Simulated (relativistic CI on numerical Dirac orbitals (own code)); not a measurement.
# How well does a small relativistic CI reproduce O IV?

Method of calculation: Dirac-Coulomb-Breit CI, KLI orbitals optimised for each configuration, QED by a radiative potential, valence Slater integrals scaled by 0.85, P86 correlation estimate, and configurations built on the next ion tied to the tabulated ionisation energy (semi-empirical) (own radial code, finite nucleus).

CI space (outside the closed core 1s2): 2s²2p, 2s²3s, 2s²3p, 2s²3d, 2s²4s, 2s2p², 2p³, 2p²3s, 2p²3p, 2s2p3s, 2p²3d, 2s²4p, 2s2p3p, 2s²4d, 2s²4f, 2s2p3d, 2s2p4s, 2s3s², 2s2p4p, 2s2p4d, 2s2p4f, 2s3s3p, 2s3s3d, 2s3p². Levels of other configurations are missing.

```tsv
Configuration	Term (tabulated)	J	Measured (cm⁻¹)	Computed	Error	Purity (%)
2s²2p	2P°	1/2	0.0	0	0	97
2s²2p	2P°	3/2	385.9	379	-7	97
2s2p²	4P	1/2	71439.8	73641	2202	100
2s2p²	4P	3/2	71570.1	73769	2199	100
2s2p²	4P	5/2	71755.5	73945	2190	100
2s2p²	2D	5/2	126936.3	128374	1438	99
2s2p²	2D	3/2	126950.2	128390	1440	99
2s2p²	2S	1/2	164366.4	160682	-3684	100
2s2p²	2P	1/2	180480.8	178076	-2405	99
2s2p²	2P	3/2	180724.2	178312	-2412	99
2p³	4S°	3/2	231537.5	235550	4012	100
2p³	2D°	5/2	255155.9	262363	7207	99
2p³	2D°	3/2	255184.9	262395	7210	99
2p³	2P°	1/2	289015.4	292585	3570	96
2p³	2P°	3/2	289023.5	292591	3567	96
2s²3s	2S	1/2	357614.3	342887	-14727	94
2s²3d	2D	3/2	419533.9	405690	-13844	94
2s²3d	2D	5/2	419550.6	405704	-13847	94
2s2p3s	4P°	1/2	438849.0	438840	-9	99
2s2p3s	4P°	3/2	438983.9	438972	-12	99
2s2p3s	4P°	5/2	439230.9	439215	-16	99
2s2p3s	2P°	1/2	452806.6	452063	-743	96
2s2p3s	2P°	3/2	453071.5	452328	-744	96
2s2p3p	2P †	3/2	467344.9	469372	2027	63
2s2p3p	4D †	1/2	468337.4	469075	737	56
2s2p3p	4D †	3/2	468414.9	469193	778	65
2s2p3p	4D	5/2	468550.6	469396	845	99
2s2p3p	4D	7/2	468760.0	469603	843	99
2s2p3p	4S	3/2	474478.1	474151	-327	100
2s²4s	2S	1/2	485821.7	486545	723	89
2s2p3p	2S	1/2	492890.9	491402	-1488	89
2s2p3d	4F°	3/2	495169.0	496082	913	100
2s2p3d	4F°	5/2	495246.1	496156	910	100
2s²4p	2P° †	1/2	499994.9	500383	388	64
2s²4p	2P°	3/2	500037.8	500418	380	85
2s2p3d	4P°	3/2	504208.9	503297	-912	98
2s2p3d	4P°	1/2	504282.3	503367	-915	99
2s²4d	2D	3/2	510569.7	510948	378	99
2s²4d	2D	5/2	510574.1	510953	379	99
2s2p3d	2P°	3/2	514220.4	513820	-400	76
2s2p3d	2P°	1/2	514371.3	513954	-417	75
2s2p3s	2P°	1/2	518699.0	517672	-1027	72
2s2p3s	2P°	3/2	518709.0	517661	-1048	73
2s2p3p	2D	3/2	547326.0	546666	-660	94
2s2p3p	2D	5/2	547355.0	546701	-654	94
2s2p3p	2P	3/2	549855.0	548090	-1765	94
2s2p3p	2S	1/2	554464.0	553041	-1423	90
2s2p4s	4P°	1/2	568901.0	569655	754	99
2s2p4s	4P°	3/2	569036.0	569789	753	99
```

Measured levels from Moore, Selected Tables of Atomic Spectra, NSRDS-NBS 3, section 10; pairs were made by configuration, J and term (by the parent term or in order of energy where a name repeats, and in order of energy where the table uses no LS term). Purity is the weight of the leading LS term in the computed level. The table was read from a scan.

Mean error of the excited levels by configuration (cm⁻¹): 2s²2p -7; 2s2p² 121; 2p³ 5113; 2s²3s -14727; 2s²3d -13845; 2s2p3s -514; 2s2p3p -99 (-579 without †); 2s²4s 723; 2s2p3d -137; 2s²4p 384 (380 without †); 2s²4d 378; 2s2p4s 754. Over the 48 excited levels shown the mean absolute error is 2278 cm⁻¹ and the largest 14727, and the median relative error of those above 1,000 cm⁻¹ is 0.18 %. Of these pairs 4 are doubtful; for the other 44 the mean difference is 2395 cm⁻¹ and the largest 14727. Even a pair in which no doubt was found can be wrongly paired or wrongly tabulated, most likely where its miss stands apart from the others of its configuration. Up to 569036 cm⁻¹ the extract of the source used here holds 55 excited levels; those that are not shown can miss by more.

† marks a pair whose pairing or tabulated value may be wrong. The reason is a purity under 70 % in a level that the table gives with an LS term.

Configurations that consist of the next ion and one excited electron were tied to the ionisation energy of NIST ASD (77.4135 eV, measured).

The calculation behind this needed 0.81 s of wall time on one thread (processor not recorded).
